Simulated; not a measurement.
## Nudged elastic band run: ClF₃H₂Hf

Input:

```yaml
crystal:
  periodic: [false, false, false]
  atoms:
    - { symbol: Hf, position_ang: [-0.008303, -0.174895, -0.80705] }
    - { symbol: Cl, position_ang: [1.811508, -1.327847, 0.19777] }
    - { symbol: F, position_ang: [0.000194, -0.600668, -2.672672] }
    - { symbol: F, position_ang: [-1.709796, -0.752336, -0.129549] }
    - { symbol: F, position_ang: [0.173178, 1.733099, -0.688251] }
    - { symbol: H, position_ang: [0.176015, 0.339403, 2.100393] }
    - { symbol: H, position_ang: [-0.442795, 0.783344, 1.999259] }
basis:
  gaussian: { orbitals: def2-SVP }
hamiltonian:
  xc: blyp
  dispersion: d4
neb:
  order_check: false
  images: 7
  f_tol: 0.05
  max_iterations: 60
  final_atoms:
    - { symbol: Hf, position_ang: [0.18080809, 0.37503385, -0.7265165] }
    - { symbol: Cl, position_ang: [2.29567551, 0.09244171, 0.31243793] }
    - { symbol: F, position_ang: [-0.60756352, -1.31043382, -1.19893625] }
    - { symbol: F, position_ang: [-1.01860718, 1.43922055, 0.33422347] }
    - { symbol: F, position_ang: [0.46093007, 1.32724353, -2.36320652] }
    - { symbol: H, position_ang: [-0.41403932, -1.25724794, 1.78534731] }
    - { symbol: H, position_ang: [-0.89720266, -0.66615788, 1.85655056] }
  initial_path:
    images:
      - { positions_ang: [[-0.008303, -0.174895, -0.80705], [1.811508, -1.327847, 0.19777], [0.000194, -0.600668, -2.672672], [-1.709796, -0.752336, -0.129549], [0.173178, 1.733099, -0.688251], [0.176015, 0.339403, 2.100393], [-0.442795, 0.783344, 1.999259]] }
      - { positions_ang: [[-0.08889359, -0.10557023, -0.77347743], [1.82849199, -1.29140197, 0.3886542], [0.03668717, -0.61178508, -2.57714065], [-1.79842593, -0.68831947, -0.2160706], [0.07665081, 1.77692967, -0.77411005], [0.30243695, 0.21969551, 2.00666192], [-0.35694639, 0.70055157, 1.9453826]] }
      - { positions_ang: [[-0.16948418, -0.03624546, -0.73990485], [1.84547598, -1.25495694, 0.57953839], [0.07318033, -0.62290215, -2.4816093], [-1.88705586, -0.62430294, -0.30259219], [-0.01987638, 1.82076034, -0.85996909], [0.42885889, 0.09998802, 1.91293084], [-0.27109778, 0.61775914, 1.8915062]] }
      - { positions_ang: [[-0.25007478, 0.03307931, -0.70633228], [1.86245997, -1.21851191, 0.77042259], [0.1096735, -0.63401923, -2.38607795], [-1.97568579, -0.56028641, -0.38911379], [-0.11640358, 1.86459101, -0.94582814], [0.55528084, -0.01971947, 1.81919976], [-0.18524916, 0.53496671, 1.83762981]] }
      - { positions_ang: [[-0.33066537, 0.10240408, -0.6727597], [1.87944397, -1.18206689, 0.96130678], [0.14616667, -0.64513631, -2.2905466], [-2.06431573, -0.49626988, -0.47563538], [-0.21293077, 1.90842168, -1.03168719], [0.68170278, -0.13942696, 1.72546868], [-0.09940055, 0.45217428, 1.78375341]] }
      - { positions_ang: [[-0.20279701, 0.17056152, -0.6861989], [1.98350185, -0.86343974, 0.79908957], [-0.04226588, -0.81146069, -2.01764401], [-1.80288859, -0.01239727, -0.27317067], [-0.04446556, 1.76312714, -1.36456702], [0.40776726, -0.4188822, 1.74043834], [-0.29885108, 0.17259124, 1.8019527]] }
      - { positions_ang: [[-0.07492864, 0.23871896, -0.6996381], [2.08755974, -0.54481259, 0.63687236], [-0.23069842, -0.97778506, -1.74474142], [-1.54146145, 0.47147534, -0.07070596], [0.12399965, 1.6178326, -1.69744686], [0.13383173, -0.69833745, 1.755408], [-0.49830161, -0.1069918, 1.82015199]] }
      - { positions_ang: [[0.05293972, 0.30687641, -0.7130773], [2.19161763, -0.22618544, 0.47465514], [-0.41913097, -1.14410944, -1.47183884], [-1.28003431, 0.95534795, 0.13175876], [0.29246486, 1.47253806, -2.03032669], [-0.14010379, -0.97779269, 1.77037766], [-0.69775214, -0.38657484, 1.83835127]] }
      - { positions_ang: [[0.18080809, 0.37503385, -0.7265165], [2.29567551, 0.09244171, 0.31243793], [-0.60756352, -1.31043382, -1.19893625], [-1.01860718, 1.43922055, 0.33422347], [0.46093007, 1.32724353, -2.36320652], [-0.41403932, -1.25724794, 1.78534731], [-0.89720266, -0.66615788, 1.85655056]] }
```

Launched with:

```bash
$ dft run input.yaml --threads 2 --pin off --max-ram 3072MiB --backend cpu --events-out ev --progress --plain --runs-dir out
```

Output, in part (warnings, iteration lines, the closing report on the highest movable image, with atoms numbered from 0):

```
NEB end point (image 0): max|allowed force component| = 2.752e-2 eV/Å (the criterion of neb.relax_end_points is 1.000e-2)
NEB end point (image 8): max|allowed force component| = 8.137e-3 eV/Å (the criterion of neb.relax_end_points is 1.000e-2)
NEB iter   1: max|band force component| = 1.931e1 eV/Å  barrier→ = 6.0799 eV  barrier← = 6.0790 eV  Δτ_max = 0.2000 Å  (247 SCF iters)
NEB iter   2: max|band force component| = 3.176e0 eV/Å  barrier→ = 1.3417 eV  barrier← = 1.3408 eV  Δτ_max = 0.2000 Å  (256 SCF iters)
NEB iter   3: max|band force component| = 2.161e0 eV/Å  barrier→ = 1.0514 eV  barrier← = 1.0505 eV  Δτ_max = 0.2000 Å  (244 SCF iters)
NEB iter   4: max|band force component| = 1.874e0 eV/Å  barrier→ = 0.7647 eV  barrier← = 0.7638 eV  Δτ_max = 0.1983 Å  (239 SCF iters)
NEB iter   5: max|band force component| = 1.300e0 eV/Å  barrier→ = 0.5797 eV  barrier← = 0.5788 eV  Δτ_max = 0.1989 Å  (242 SCF iters)
NEB iter   6: max|band force component| = 1.165e0 eV/Å  barrier→ = 0.4268 eV  barrier← = 0.4259 eV  Δτ_max = 0.1996 Å  (233 SCF iters)
NEB iter   7: max|band force component| = 1.068e0 eV/Å  barrier→ = 0.3373 eV  barrier← = 0.3363 eV  Δτ_max = 0.1988 Å  (238 SCF iters)
NEB iter   8: max|band force component| = 7.647e-1 eV/Å  barrier→ = 0.2343 eV  barrier← = 0.2334 eV  Δτ_max = 0.1990 Å  (220 SCF iters)
NEB iter   9: max|band force component| = 3.239e-1 eV/Å  barrier→ = 0.1481 eV  barrier← = 0.1472 eV  CI = image 4  Δτ_max = 0.1986 Å  (217 SCF iters)
NEB iter  10: max|band force component| = 2.065e-1 eV/Å  barrier→ = 0.0825 eV  barrier← = 0.0816 eV  CI = image 4  Δτ_max = 0.0999 Å  (225 SCF iters)
NEB iter  11: max|band force component| = 1.393e-1 eV/Å  barrier→ = 0.0662 eV  barrier← = 0.0653 eV  CI = image 4  Δτ_max = 0.0999 Å  (213 SCF iters)
NEB iter  12: max|band force component| = 1.015e-1 eV/Å  barrier→ = 0.0622 eV  barrier← = 0.0613 eV  CI = image 5  Δτ_max = 0.1005 Å  (208 SCF iters)
NEB iter  13: max|band force component| = 5.383e-2 eV/Å  barrier→ = 0.0598 eV  barrier← = 0.0589 eV  CI = image 5  Δτ_max = 0.1001 Å  (208 SCF iters)
NEB iter  14: max|band force component| = 1.922e-1 eV/Å  barrier→ = 0.0557 eV  barrier← = 0.0548 eV  CI = image 4  Δτ_max = 0.0500 Å  (209 SCF iters)
NEB iter  15: max|band force component| = 4.987e-2 eV/Å  barrier→ = 0.0550 eV  barrier← = 0.0541 eV  CI = image 4  Δτ_max = 0.0000 Å  (553 SCF iters)
Total energy: -22009.76878069 eV, -808.8440839334 hartree
Atom 0 at     0.074702     0.266820    -1.113837 Å, force    -0.032602     0.037409     0.049847 eV/Å
Atom 1 at     2.043168    -0.073278     0.162397 Å, force     0.004711    -0.000376    -0.002895 eV/Å
Atom 2 at    -0.058237    -1.069957    -2.479664 Å, force     0.000515    -0.030455    -0.029483 eV/Å
Atom 3 at    -1.486664     0.163470    -0.001191 Å, force     0.028642     0.006067    -0.021730 eV/Å
Atom 4 at     0.126869     1.993596    -1.947086 Å, force    -0.001099    -0.011463     0.005522 eV/Å
Atom 5 at     0.023510    -0.685574     2.760316 Å, force     0.021054    -0.004145     0.009375 eV/Å
Atom 6 at    -0.723347    -0.594977     2.618965 Å, force    -0.021222     0.002962    -0.010637 eV/Å
Dipole moment:    -0.010534    -0.002690     0.011090 e Å
```

The run converged. A vibrational analysis at the climbing image gives one clearly imaginary mode, 71i cm⁻¹, and a faint second one (30i cm⁻¹) that may be numerical noise or a soft torsion: probably a first-order saddle point.

Final band:

```csv
image,path coordinate (Å),energy (kJ/mol)
0,0.00,0.0
1,0.77,1.5
2,1.54,3.9
3,2.31,5.1
4,3.08,5.3
5,3.78,5.2
6,4.47,3.8
7,5.17,1.7
8,5.86,0.1
```

The run took 3.6 min on 2 threads of Arm Neoverse V2, with other jobs on the host, peak memory 0.19 GiB.
